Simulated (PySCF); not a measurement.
NMR parameters of Tc(SnCl3)(CO)5

Tc(SnCl3)(CO)5, C5Cl3O5SnTc, point group C1.

Bonds: Tc1-Sn2 2.696 Å, Tc1-C6 1.953 Å, Tc1-C8 1.994 Å, Tc1-C10 1.994 Å, Tc1-C12 1.994 Å, Tc1-C14 1.994 Å, Sn2-Cl3 2.360 Å, Sn2-Cl4 2.357 Å, Sn2-Cl5 2.355 Å, C6-O7 1.140 Å, C8-O9 1.136 Å, C10-O11 1.136 Å, C12-O13 1.135 Å, C14-O15 1.136 Å.

GIAO calculations in PySCF 2.14 on the PBE0-D3(BJ)/def2-SVP structure: isolated species, scalar relativity only through the core potential, equivalent atoms averaged; basis pcSseg-1 (def2-TZVP on Sn, def2-TZVP on Tc).

(1) Give the isotropic shieldings (ppm) with B3LYP, PBE0.

(2) And the chemical shifts, against references computed in the same way?

(3) Which part of the shielding of Cl3/Cl4/Cl5 depends on the functional?

## Answers

(1) 
```
             atoms             environment   B3LYP    PBE0
       Cl3/Cl4/Cl5   chlorine bonded to Sn     717     750
    O9/O11/O13/O15      oxygen bonded to C  -104.4  -103.3
                O7      oxygen bonded to C   -98.1   -96.4
                C6  carbon bonded to O, Tc   -36.9   -32.0
    C8/C10/C12/C14  carbon bonded to O, Tc   -34.7   -29.9
HOMO–LUMO gap (eV)                       –    4.94    5.43
```

(2) 
```tsv
atoms	nucleus, reference	B3LYP	PBE0
Cl3/Cl4/Cl5	35Cl, HCl	213	194
O9/O11/O13/O15	17O, H2O	438.4	437.9
O7	17O, H2O	432.2	430.9
C6	13C, TMS	216.1	216.4
C8/C10/C12/C14	13C, TMS	213.9	214.3
```

(3) Diamagnetic: B3LYP 1148, PBE0 1148 ppm; paramagnetic: B3LYP -431, PBE0 -398 ppm. The diamagnetic part, set mainly by inner electrons, hardly moves; the paramagnetic part goes with low-lying magnetically allowed excitations and carries the spread.

Sn, Tc is described by an effective core potential, so it has no shielding of its own here; spin–orbit effects on the atoms bonded to it, which can be large, are absent, and the values of these neighbours are rough. Unscaled 17O shifts of doubly bonded oxygen tend to come out too high, by tens of ppm or more. Experimental scales use liquid or dissolved standards, which lie at an offset from isolated H2O (liquid H2O: subtract about 36 ppm).

Run times: of two timed runs behind this (inputs of 15 atoms), the shorter took 59 s of wall time and the longer 81 s, on 2 threads of AMD EPYC 9R45. The hosts were shared with other jobs.
